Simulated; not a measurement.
```yaml
crystal:
  periodic: [false, false, false]
  atoms:
    - {symbol: N, position_ang: [-0.534400, 1.294969, 0.141194]}
    - {symbol: Si, position_ang: [0.135111, -0.221051, -0.378188]}
    - {symbol: O, position_ang: [1.646641, -0.349572, 0.160210]}
    - {symbol: O, position_ang: [-0.969982, -1.328489, 0.247959]}
    - {symbol: H, position_ang: [0.079835, 2.099528, 0.116780]}
    - {symbol: H, position_ang: [-1.471037, 1.460580, 0.116396]}
    - {symbol: H, position_ang: [2.293056, -0.848858, -0.252964]}
    - {symbol: H, position_ang: [-1.007929, -2.197150, -0.219241]}
basis:
  gaussian: {orbitals: def2-TZVPD}
magnetization: {spin_polarized: true, initial_magnetization: 1}
hamiltonian: {xc: {name: B2PLYP}, dispersion: rvv10}
output: {forces: true}
```

```sh
$ dft run in.yaml --threads 4 --pin off --events-out ev --progress --plain --max-ram 10444MiB
```

Q: How does the program answer? (Best estimate.)

A: the program gave: The program refused the input.
```
Error: invalid value for `hamiltonian.dispersion`: this functional's text states its nonlocal part
```
